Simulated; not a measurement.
Family: H-ended zinc-blende BP [110] rods of face-fused cages. Isolated molecules, 0 K electronic values unless said otherwise. Each species was relaxed from one start; no search for lower structures was made at this level. All members: neutral, multiplicity 1. The rods are polar: the dipole moment grows from 11.5 D (2 cages) to 60.1 D (10 cages), so the gap reflects the potential drop between the two ends as well as confinement. Level: PBE-D3(BJ)/def2-SVP.

```csv
species,n (atoms other than H),1/n,HOMO–LUMO gap (eV)
B23P23H52 rod of 10 cages,46,0.0217,0.38
B19P19H44 rod of 8 cages,38,0.0263,withheld
B15P15H36 rod of 6 cages,30,0.0333,1.58
B11P11H28 rod of 4 cages,22,0.0455,2.51
B7P7H20 rod of 2 cages,14,0.0714,3.98
```

Task: Fit HOMO–LUMO gap = a + b·x to the 4 complete rows by least squares, with x = 1/n. Give a, b and the rms residual, and predict the withheld value.

Result: Means of the 4 rows: x̄ = 0.042975, ȳ = 2.1125 eV. Σ(x − x̄)² = 0.0013606 and Σ(x − x̄)(y − ȳ) = 0.096098, so b = 70.629 and a = ȳ − b·x̄ = -0.923 eV. The rms residual is 0.189 eV. At x = 0.0263 the line gives 0.93 eV. The run for B19P19H44 rod of 8 cages gave 0.89 eV, so the line is off by 0.04 eV, within twice the rms residual. The line serves only to interpolate among these polar rods: the negative intercept a is not the gap of an infinite rod.

Codes: unnamed code.
